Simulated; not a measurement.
Reactions of `[SiH3]BOC[SiH3]`.

Isolated molecules relaxed with PBE0-D4/def2-TZVP; ΔE leaves out vibrations. CCSD(T)/CBS is the MP2 limit (def2-TZVPP, def2-QZVPP) plus CCSD(T) − MP2 in def2-TZVPP, frozen cores. This one scheme is used for every species, atoms too. Functionals use def2-TZVPP. Open shells (•) are unrestricted, without spin–orbit coupling. Spin–orbit coupling would lower the free atoms: a little for B, C, O, Si. Bonds to Mg are less sure, by a few kJ/mol each and by 10 to 20 or more in all where they break to atoms, as the def2 sets lack core-valence functions. One conformer a species, not always the lowest.

```csv
reaction,HF/CBS(def2) (kJ/mol),MP2/CBS(def2) (kJ/mol),B2PLYP (kJ/mol),ωB97X-V (kJ/mol),CCSD(T)/CBS(def2) (kJ/mol)
`[SiH3]BOC[SiH3]` + `C=C([SiH3])S` → `C=C(S)[SiH2][SiH3]` + `COB[SiH3]`,-25,-25,-26,-27,-27
`[SiH3]BOC[SiH3]` → `C[SiH2]OB[SiH3]`,-216,-211,-201,-194,-201
`[SiH3]BOC[SiH3]` + `BN[SiH2]Cl` → `BN([SiH3])[SiH2]Cl` + `BOC[SiH3]`,-80,-77,-65,-62,-66
`[SiH3]BOC[SiH3]` + `[CH2]1[NH][AlH]1` → `[SiH3][N]1[CH2][AlH]1` + `COB[SiH3]`,-115,-100,-98,-92,-94
`[SiH3]BOC[SiH3]` → `COB[SiH3]` + `[SiH2]`,184,230,205,223,212
`[SiH3]BOC[SiH3]` + `[OH][Mg][O][SiH3]` → `[SiH3][O][Mg][O][SiH3]` + `COB[SiH3]`,-177,-150,-150,-141,-148
`[SiH3]BOC[SiH3]` + `OB1N[SiH2]1` → `[SiH3]OB1N[SiH2]1` + `BOC[SiH3]`,-155,-131,-128,-119,-122
`[SiH3]BOC[SiH3]` → `[SiH3]BO[SiH3]` + `[CH2]` (triplet),115,288,273,300,284
`[SiH3]BOC[SiH3]` → B• + C• + 9 H• + O• + 2 Si•,3580,4738,4672,4754,4722
`[SiH3]BOC[SiH3]` + `SSS` → `[SiH3]CSSS` + `OB[SiH3]`,-57,-83,-66,-64,-71
```

Largest T1 diagnostic: 0.015, for `[CH2]1[NH][AlH]1`.

Wall times of runs on species here (3 to 14 atoms): PBE0-D4/def2-TZVPP single point (20 runs), 0.25 to 5.5 s each; wB97X-V/def2-TZVPP single point (20 runs), 0.7 to 13 s each; PBE0-D4/def2-TZVP relaxation (20 runs), 1.3 s to 2 min each; CCSD(T)/def2-TZVPP single point (20 runs), 0.35 s to 18 min each. They ran on 2 to 4 threads of various AMD EPYC, Arm Neoverse and Intel Xeon processors (where recorded). Some hosts were shared, and the program was a development build.
